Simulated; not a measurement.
Born–Oppenheimer molecular dynamics of B2H6OSi (10 atoms, charge 0, multiplicity 1). It starts from a relaxed structure.

Level of theory: RKS revPBE-D4/6-31G*.

```yaml
ensemble: NVE (velocity Verlet)
time_step: 0.5 fs
steps_asked: 150
starting_velocities_drawn_for: 700 K
masses: H 10 u
seed: 942872
```

Frames 5 fs apart, positions in Å, forces in eV/Å.

Velocities at 5.0 fs (Å/ps):

```
B -0.59 -7.04 -0.74
O -2.50 0.01 -5.72
Si -0.58 0.38 5.47
B 1.48 6.56 0.04
H -0.54 6.05 -1.70
H 5.19 -9.08 -4.05
H 10.17 1.42 7.30
H 1.68 -2.30 2.77
H -15.79 2.15 0.29
H 3.96 1.19 -10.08
```

```xyz
10
Properties=species:S:1:pos:R:3:forces:R:3 time_fs=5.0 energy_less_start_eV=0.225 T=483
B -1.580 1.288 0.659 1.18 0.89 0.12
O -0.274 1.108 0.293 -0.46 0.37 0.58
Si 0.368 -0.084 -0.686 1.32 0.17 -0.35
B 1.550 -1.393 0.260 -0.79 -0.01 -2.11
H -2.446 0.683 0.188 -0.95 -0.94 -0.53
H -1.767 2.178 1.421 -0.20 0.35 0.48
H -0.693 -0.777 -1.390 -0.82 -0.56 -0.51
H 1.204 0.632 -1.732 -0.09 -0.09 0.10
H 1.982 -2.285 -0.403 0.26 -0.24 -0.22
H 1.757 -1.403 1.359 0.57 0.05 2.44
10
Properties=species:S:1:pos:R:3:forces:R:3 time_fs=10.0 energy_less_start_eV=0.363 T=349
B -1.571 1.264 0.657 0.33 0.89 -0.06
O -0.289 1.111 0.270 0.17 0.48 0.70
Si 0.372 -0.081 -0.661 1.66 0.44 -0.87
B 1.548 -1.360 0.237 -0.67 -0.19 -1.02
H -2.461 0.700 0.172 -0.87 -1.00 -0.50
H -1.744 2.138 1.408 -0.33 0.72 0.93
H -0.655 -0.778 -1.361 -1.24 -0.85 -0.78
H 1.211 0.620 -1.717 -0.08 -0.07 0.09
H 1.907 -2.278 -0.405 0.43 -0.52 -0.54
H 1.785 -1.396 1.341 0.61 0.09 2.05
10
Properties=species:S:1:pos:R:3:forces:R:3 time_fs=15.0 energy_less_start_eV=0.387 T=327
B -1.556 1.259 0.653 -1.57 0.46 -0.30
O -0.301 1.122 0.256 1.22 0.32 0.42
Si 0.389 -0.074 -0.644 0.57 0.68 -1.57
B 1.532 -1.333 0.194 0.41 -0.89 1.83
H -2.496 0.695 0.145 0.05 -0.46 -0.02
H -1.729 2.115 1.417 -0.39 0.81 1.05
H -0.644 -0.799 -1.350 -0.91 -0.62 -0.55
H 1.217 0.606 -1.700 0.06 0.08 -0.08
H 1.841 -2.283 -0.420 0.43 -0.56 -0.66
H 1.826 -1.387 1.368 0.13 0.18 -0.13
10
Properties=species:S:1:pos:R:3:forces:R:3 time_fs=20.0 energy_less_start_eV=0.370 T=343
B -1.572 1.265 0.642 -1.26 0.35 -0.34
O -0.297 1.137 0.250 0.49 0.32 0.49
Si 0.411 -0.062 -0.639 -0.69 0.34 -1.77
B 1.526 -1.326 0.187 1.05 -1.52 2.55
H -2.530 0.678 0.117 0.59 -0.05 0.26
H -1.723 2.111 1.451 -0.41 0.42 0.64
H -0.655 -0.834 -1.352 -0.23 -0.12 -0.10
H 1.224 0.593 -1.685 0.30 0.28 -0.42
H 1.786 -2.301 -0.450 0.31 -0.15 -0.31
H 1.871 -1.374 1.395 -0.14 0.14 -1.02
10
Properties=species:S:1:pos:R:3:forces:R:3 time_fs=25.0 energy_less_start_eV=0.250 T=458
B -1.613 1.279 0.625 0.45 0.48 -0.01
O -0.287 1.157 0.251 -1.04 0.30 0.59
Si 0.427 -0.048 -0.649 -1.08 -0.60 -0.99
B 1.539 -1.351 0.233 0.44 -1.13 0.92
H -2.551 0.660 0.095 0.64 0.17 0.28
H -1.727 2.117 1.499 -0.47 -0.16 -0.08
H -0.672 -0.872 -1.356 0.31 0.31 0.20
H 1.238 0.588 -1.680 0.48 0.42 -0.70
H 1.739 -2.322 -0.487 0.26 0.27 0.30
H 1.913 -1.358 1.400 0.00 -0.07 -0.51
10
Properties=species:S:1:pos:R:3:forces:R:3 time_fs=30.0 energy_less_start_eV=0.311 T=400
B -1.647 1.303 0.608 1.29 0.43 0.50
O -0.291 1.181 0.260 -1.39 -0.05 0.16
Si 0.435 -0.038 -0.667 -0.98 -1.11 0.12
B 1.562 -1.399 0.298 -0.69 -0.22 -1.65
H -2.557 0.646 0.080 0.56 0.34 0.24
H -1.743 2.119 1.546 -0.52 -0.48 -0.65
H -0.681 -0.903 -1.356 0.56 0.57 0.28
H 1.264 0.592 -1.691 0.41 0.38 -0.64
H 1.698 -2.338 -0.517 0.32 0.39 0.86
H 1.956 -1.344 1.395 0.44 -0.26 0.77
10
Properties=species:S:1:pos:R:3:forces:R:3 time_fs=35.0 energy_less_start_eV=0.380 T=333
B -1.654 1.336 0.602 0.68 -0.05 0.71
O -0.314 1.205 0.271 -0.39 -0.53 -0.51
Si 0.434 -0.037 -0.685 -0.74 -0.78 0.74
B 1.571 -1.453 0.330 -1.02 0.71 -2.09
H -2.549 0.640 0.070 0.57 0.58 0.29
H -1.771 2.110 1.578 -0.48 -0.39 -0.80
H -0.678 -0.920 -1.349 0.53 0.65 0.19
H 1.299 0.605 -1.717 0.03 0.13 -0.21
H 1.665 -2.345 -0.527 0.40 0.07 0.93
H 2.008 -1.336 1.406 0.42 -0.38 0.76
10
Properties=species:S:1:pos:R:3:forces:R:3 time_fs=40.0 energy_less_start_eV=0.411 T=303
B -1.647 1.368 0.610 -0.50 -0.68 0.50
O -0.343 1.220 0.275 1.10 -0.84 -0.96
Si 0.427 -0.042 -0.696 -0.34 -0.07 0.83
B 1.559 -1.491 0.320 -0.38 1.72 -0.23
H -2.527 0.648 0.068 0.48 0.70 0.33
H -1.810 2.093 1.591 -0.35 -0.04 -0.54
H -0.663 -0.922 -1.338 0.25 0.53 -0.01
H 1.334 0.621 -1.748 -0.43 -0.18 0.32
H 1.642 -2.350 -0.516 0.43 -0.55 0.41
H 2.070 -1.337 1.431 -0.27 -0.57 -0.65
10
Properties=species:S:1:pos:R:3:forces:R:3 time_fs=45.0 energy_less_start_eV=0.457 T=258
B -1.649 1.385 0.629 -0.42 -1.08 -0.07
O -0.356 1.224 0.265 1.40 -0.77 -0.82
Si 0.417 -0.049 -0.701 0.17 0.63 0.76
B 1.539 -1.492 0.303 0.32 1.85 0.93
H -2.495 0.673 0.073 0.07 0.49 0.21
H -1.858 2.074 1.592 -0.19 0.34 -0.08
H -0.641 -0.912 -1.328 -0.17 0.24 -0.28
H 1.359 0.633 -1.771 -0.74 -0.42 0.68
H 1.628 -2.369 -0.494 0.37 -0.73 0.13
H 2.125 -1.352 1.443 -0.81 -0.56 -1.47
10
Properties=species:S:1:pos:R:3:forces:R:3 time_fs=50.0 energy_less_start_eV=0.393 T=321
B -1.658 1.379 0.647 0.91 -0.76 -0.37
O -0.350 1.216 0.243 0.43 -0.33 -0.14
Si 0.409 -0.050 -0.699 0.64 1.01 0.57
B 1.525 -1.455 0.304 0.72 0.61 0.54
H -2.462 0.708 0.082 -0.66 -0.15 -0.20
H -1.910 2.064 1.591 0.03 0.44 0.13
H -0.624 -0.896 -1.324 -0.52 -0.06 -0.48
H 1.367 0.634 -1.779 -0.83 -0.53 0.80
H 1.624 -2.402 -0.468 0.19 0.04 0.52
H 2.162 -1.379 1.421 -0.93 -0.27 -1.38
10
Properties=species:S:1:pos:R:3:forces:R:3 time_fs=55.0 energy_less_start_eV=0.346 T=366
B -1.648 1.357 0.658 1.41 0.09 -0.07
O -0.337 1.203 0.219 -0.30 0.23 0.58
Si 0.406 -0.042 -0.692 0.85 0.68 0.19
B 1.526 -1.404 0.317 0.59 -0.79 -0.50
H -2.444 0.739 0.087 -1.16 -0.73 -0.59
H -1.962 2.063 1.591 0.41 0.15 -0.10
H -0.619 -0.881 -1.331 -0.56 -0.15 -0.46
H 1.356 0.624 -1.768 -0.70 -0.45 0.69
H 1.624 -2.435 -0.430 0.02 0.88 0.80
H 2.177 -1.413 1.367 -0.56 0.10 -0.53
10
Properties=species:S:1:pos:R:3:forces:R:3 time_fs=60.0 energy_less_start_eV=0.341 T=370
B -1.610 1.336 0.667 -0.11 0.44 -0.01
O -0.328 1.194 0.204 -0.09 0.67 0.97
Si 0.409 -0.030 -0.684 0.60 -0.25 -0.19
B 1.540 -1.369 0.317 -0.07 -1.35 -1.42
H -2.452 0.755 0.079 -0.66 -0.61 -0.34
H -2.003 2.066 1.589 0.85 -0.19 -0.35
H -0.626 -0.869 -1.348 -0.29 0.02 -0.23
H 1.328 0.603 -1.740 -0.34 -0.16 0.31
H 1.625 -2.448 -0.373 -0.07 1.10 0.56
H 2.180 -1.444 1.302 0.17 0.34 0.71
```

Of the whole run (75 fs, mean temperature of the second half 301 K): The conserved energy stayed within 0.06 meV per atom of its start (net change 0.047 meV per atom), so the integration is sound. The temperature averaged 0.43 of the 700 K drawn at the start: a run that starts near a minimum puts about half its kinetic energy into the potential. A run of 0.075 ps of so small a system gives no equilibrium averages.

Time of the run: 120 s on 1 thread of Intel(R) Xeon(R) 6975P-C (Granite Rapids) (shared host), peak memory 0.11 GiB.
